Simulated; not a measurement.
The numbers below are computed, except where a source is named.
No40+, configuration [Kr] 4d10 4f14 5s2. Level of theory: scalar-relativistic Kohn-Sham, PBEsol, spin-polarised, spherical densities, finite nucleus; Fermi nuclear charge, rms radius 5.9 fm (estimated from 0.836 A^(1/3) + 0.57 fm) (a radial shooting solver on a logarithmic mesh with Libxc functionals).

Normalised radial functions P(r) = r R(r), r in bohr:

r              4f       5s
0.0007237  0.0000   0.2017
0.0008225  0.0000   0.2171
0.0009349  0.0000   0.2331
0.001063   0.0000   0.2497
0.001208   0.0000   0.2667
0.001373   0.0000   0.2840
0.00156    0.0000   0.3014
0.001773   0.0000   0.3184
0.002015   0.0000   0.3348
0.00229    0.0000   0.3501
0.002603   0.0000   0.3636
0.002958   0.0000   0.3747
0.003362   0.0000   0.3825
0.003791   0.0000   0.3860
0.004309   0.0000   0.3845
0.004897   0.0001   0.3766
0.005566   0.0001   0.3608
0.006326   0.0001   0.3358
0.00719    0.0002   0.3003
0.008171   0.0004   0.2531
0.009287   0.0006   0.1933
0.01056    0.0009   0.1206
0.012      0.0014   0.0355
0.01363    0.0022  -0.0604
0.0155     0.0035  -0.1640
0.01761    0.0055  -0.2707
0.02002    0.0084  -0.3735
0.02275    0.0130  -0.4637
0.02586    0.0199  -0.5305
0.02939    0.0301  -0.5621
0.0334     0.0452  -0.5469
0.03796    0.0671  -0.4753
0.04315    0.0985  -0.3427
0.04904    0.1425  -0.1521
0.05574    0.2031   0.0828
0.06335    0.2847   0.3359
0.072      0.3915   0.5689
0.08183    0.5273   0.7353
0.093      0.6940   0.7882
0.1057     0.8904   0.6924
0.1201     1.1109   0.4376
0.1365     1.3440   0.0510
0.1552     1.5724  -0.3989
0.1764     1.7733  -0.8089
0.2005     1.9217  -1.0638
0.226      1.9920  -1.0765
0.2569     1.9774  -0.8084
0.292      1.8650  -0.2822
0.3318     1.6634   0.3926
0.3771     1.3946   1.0568
0.4286     1.0911   1.5493
0.4872     0.7891   1.7618
0.5537     0.5217   1.6753
0.6293     0.3111   1.3630
0.7153     0.1649   0.9529
0.8129     0.0763   0.5696
0.9239     0.0303   0.2877
1.05       0.0100   0.1208
1.193      0.0027   0.0413
1.356      0.0006   0.0112
1.542      0.0001   0.0024

4f: eigenvalue -1943.7 eV, 0 radial nodes, <r> = 0.283 bohr, 90 % of the charge inside 0.428 bohr. 5s: eigenvalue -1686.1 eV, 4 radial nodes at r = 0.0126, 0.0534, 0.139, 0.309 bohr, <r> = 0.501 bohr, 90 % of the charge inside 0.697 bohr.

Timing: the run behind this took 0.24 s (wall time) on one thread (processor not recorded).
